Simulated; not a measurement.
Re0.25-, 75.25 electrons, occupied as [Xe] 4f14 6s2 5d(up 4.5, down 0.75) (fractional occupations, a model configuration). Method: scalar-relativistic Kohn-Sham, PBE, spin-polarised, spherical densities, point nucleus; computed with a radial shooting solver on a logarithmic mesh with Libxc functionals.

Unscreened Slater integrals over Kohn-Sham orbitals (cm^-1). They are taken over the spin-up orbitals.

integral    value
F0(5d,5d)  103530
F2(5d,5d)   51821
F4(5d,5d)   33611
F0(5d,6s)   75387
G2(5d,6s)   21442
F0(5d,4f)  137580
F2(5d,4f)   29425
F4(5d,4f)   13459
G1(5d,4f)   10672
G3(5d,4f)  9370.5
G5(5d,4f)  7319.3
F0(6s,6s)   64337
F0(6s,4f)   85313
G3(6s,4f)  2212.6
F0(4f,4f)  347410
F2(4f,4f)  168720
F4(4f,4f)  106610
F6(4f,4f)   76919

Derived for the open shells (J is the average intra-shell exchange parameter used in DFT+U). 5d: Racah B = F2/49 - 5 F4/441 = 676.5 cm^-1, C = 35 F4/441 = 2668 cm^-1, C/B = 3.94, F4/F2 = 0.649, J = (F2 + F4)/14 = 6102 cm^-1.

Time and hardware: the calculation behind this took 0.29 s of wall time on one thread (processor not recorded).
